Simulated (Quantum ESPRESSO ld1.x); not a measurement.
Species: Th X. Configuration: [Hg] 6p1. All-electron calculation, scalar-relativistic Kohn-Sham, LDA (Slater exchange, Perdew-Zunger correlation), spin-polarised, spherical densities, point nucleus; open shells are filled with parallel spins first. Program: ld1.x of Quantum ESPRESSO 7.5. Some entries of the table are withheld. Estimate them.

| orbital | occ. | eigenvalue (eV) | <r^2> (bohr^2) | r(max) (bohr) |
|---|---|---|---|---|
| 1s up | 1 | -110096 | 0.0002782 | 0.008444 |
| 1s down | 1 | -110096 | 0.0002782 | 0.008444 |
| 2s up | 1 | -20509.4 | 0.004171 | 0.04994 |
| 2s down | 1 | -20509.3 | 0.004171 | 0.04994 |
| 2p up | 3 | -17180.1 | 0.003691 | 0.04244 |
| 2p down | 3 | -17180.0 | 0.003691 | 0.04244 |
| 3s up | 1 | -5224.63 | 0.02673 | 0.1412 |
| 3s down | 1 | -5224.59 | 0.02673 | 0.1412 |
| 3p up | 3 | -4295.65 | 0.02845 | 0.1435 |
| 3p down | 3 | -4295.61 | 0.02845 | 0.1435 |
| 3d up | 5 | -3463.46 | 0.02365 | 0.1171 |
| 3d down | 5 | -3463.42 | 0.02365 | 0.1171 |
| 4s up | 1 | -1396.82 | 0.1242 | 0.3149 |
| 4s down | 1 | -1396.77 | 0.1242 | 0.3149 |
| 4p up | 3 | -1093.10 | 0.1444 | 0.3357 |
| 4p down | 3 | -1093.03 | 0.1444 | 0.3357 |
| 4d up | 5 | -778.780 | 0.1581 | 0.3391 |
| 4d down | 5 | -778.714 | 0.1581 | 0.3391 |
| 4f up | 7 | -442.056 | 0.1606 | 0.2957 |
| 4f down | 7 | -441.988 | 0.1605 | 0.2957 |
| 5s up | 1 | -394.034 | 0.5392 | 0.6581 |
| 5s down | 1 | -393.890 | 0.5390 | 0.6581 |
| 5p up | 3 | -300.627 | 0.6828 | 0.7306 |
| 5p down | 3 | -300.460 | 0.6821 | 0.7306 |
| 5d up | 5 | -199.874 | 0.9431 | 0.8296 |
| 5d down | 5 | -199.602 | 0.9396 | 0.8293 |
| 6s up | 1 | -147.744 | (1) | 1.361 |
| 6s down | 1 | -146.772 | (2) | 1.357 |
| 6p up | 1 | -120.081 | 2.923 | 1.556 |
| 6p down | 0 | -118.963 | 2.920 | 1.553 |

Answer. 
(1) 6s up <r^2> (bohr^2): 2.242
(2) 6s down <r^2> (bohr^2): 2.233

The calculation behind this took 0.98 s (wall time) on one thread (processor not recorded).
